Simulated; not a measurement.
Species: C3H4O2, SMILES `C=CC(=O)O` (charge 0, multiplicity 1).

Problem. Give a relaxed geometry from B3LYP-D3(BJ)/def2-TZVP.

Solution. One answer among several that fit: the end point of this relaxation (other conformers can exist; outside a Z-matrix the atoms follow the SMILES, hydrogens last).
Bonds (Å): C1–C2 1.328, C1–H6 1.082, C1–H7 1.082, C2–C3 1.476, C2–H8 1.082, C3–O4 1.207, C3–O5 1.355, O5–H9 0.969. Bond angles (°): C2–C1–H6 121.4, C2–C1–H7 121.0, H6–C1–H7 117.6, C1–C2–C3 124.4, C1–C2–H8 122.0, C3–C2–H8 113.6, C2–C3–O4 123.8, C2–C3–O5 113.8, O4–C3–O5 122.4, C3–O5–H9 106.5.
